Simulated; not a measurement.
Reaction (substitution at a C–C bond): `C=CCCCCCCCC` + CH₃NH₂ → `CCCCNC` + `C=CCCCC`

Isolated molecules relaxed with PBE0-D4/def2-TZVP; ΔE leaves out vibrations. CCSD(T)/CBS adds triple-zeta CCSD(T) − MP2 to the extrapolated MP2 energy (def2 sets, frozen cores). Functionals use def2-TZVPP. B3LYP here is the variant with VWN-RPA as its local correlation; programs differ in this. Each species was taken in one conformer, which may not be the lowest.

(1) Is it downhill or uphill in electronic energy at CCSD(T)/CBS, and by how much? (An estimate is asked.)

(2) What do these levels give: r2SCAN-D4, B3LYP-D4, B3LYP, HF/def2-TZVPP, CCSD(T)/def2-TZVPP, CCSD/CBS(def2)? (An estimate is asked.)

Largest T1 diagnostic among the species: 0.009.

Answers

(1) The program gave: Uphill: ΔE = +7.5 kJ/mol.

(2) The calculation gave: r2SCAN-D4 2.2, B3LYP-D4 2.1, B3LYP -7.3, HF/def2-TZVPP -10.9, CCSD(T)/def2-TZVPP 5.8, CCSD/CBS(def2) 5.6 kJ/mol.

In def2-TZVPP, CCSD(T) changes the Hartree–Fock value by +16.7 kJ/mol (the triples alone add +1.9 kJ/mol) and MP2 changes it by +18.3 kJ/mol. The D4 term adds +9.4 kJ/mol with B3LYP and +6.6 kJ/mol with PBE0; it sums over pairs of atoms, weighted by their polarisabilities, and B3LYP, whose exchange is more repulsive, gets the larger term.

Wall-clock times of runs on species here: PBE0-D4/def2-TZVP relaxation (4 runs), 4.4 to 63 s each. They ran on 2 to 4 threads of AMD EPYC 7R13 (where recorded), plus one NVIDIA H100 GPU for 3 of the runs. Some shared hosts and GPUs; development build.
